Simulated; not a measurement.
Reactions of BClFH$_{3}$Si (`FB[SiH2]Cl`).

Gas-phase electronic energies from the program, PBE0-D4/def2-TZVP geometries. CCSD(T)/CBS adds triple-zeta CCSD(T) − MP2 to the extrapolated MP2 energy (def2 sets, frozen cores). This one scheme is used for every species. DFT in def2-TZVPP. For Br outer-core shells are correlated without core-valence functions, which leaves a few kJ/mol of doubt a bond. Scalar relativity is left out up to krypton. Each species was taken in one conformer, which may not be the lowest.

```
                                                           reaction  B2PLYP (eV)  ωB97X-V (eV)  r2SCAN-D4 (eV)  CCSD(T)/CBS(def2) (eV)
                            `FB[SiH2]Cl` + NH₃ → `NB[SiH2]Cl` + H–F        -0.12         -0.11           -0.13                   -0.19
`FB[SiH2]Cl` + `BN[SiH2][SiH3]` → `BN([SiH2][SiH3])[SiH2]Cl` + `BF`        -0.83         -0.84           -0.80                   -0.91
                           `FB[SiH2]Cl` + HBr → `Cl[SiH2]BBr` + H–F         0.52          0.53            0.49                    0.37
    `FB[SiH2]Cl` + `N[SiH2][SiH3]` → `[SiH3][SiH2]N[SiH2]Cl` + `BF`        -1.05         -1.03           -1.01                   -1.09
                         `FB[SiH2]Cl` + CH₃NH₂ → `NC[SiH2]BF` + HCl         1.15          1.11            1.13                    1.11
                            `FB[SiH2]Cl` + H₂O → `OBF` + `[SiH3]Cl`        -1.97         -1.88           -1.91                   -1.86
                                    `FB[SiH2]Cl` → `BF` + `[SiH]Cl`         1.63          1.86            1.92                    1.72
                            `FB[SiH2]Cl` + CH₄ → `CB[SiH2]Cl` + H–F         1.47          1.42            1.43                    1.34
    `FB[SiH2]Cl` + `O[SiH2][SiH3]` → `O[SiH2][SiH2][SiH2]Cl` + `BF`        -0.33         -0.32           -0.35                   -0.37
                      `FB[SiH2]Cl` + SiH₄ → `[SiH3]B[SiH2]Cl` + H–F         1.65          1.58            1.54                    1.47
```

Largest T1 diagnostic: 0.013, for `[SiH]Cl`.

Wall times of runs on species here (2 to 15 atoms): PBE0-D4/def2-TZVPP single point (24 runs), 0.15 to 8 s each on 2 to 4 threads, plus one NVIDIA H100 GPU for one of the runs; PBE0-D4/def2-TZVP vibrational analysis (20 runs), 0.8 s to 6.3 min each on 2 to 4 threads. They ran on various AMD EPYC, Arm Neoverse and Intel Xeon processors (where recorded). Some hosts and some GPUs were shared with other jobs. The program was a development build.
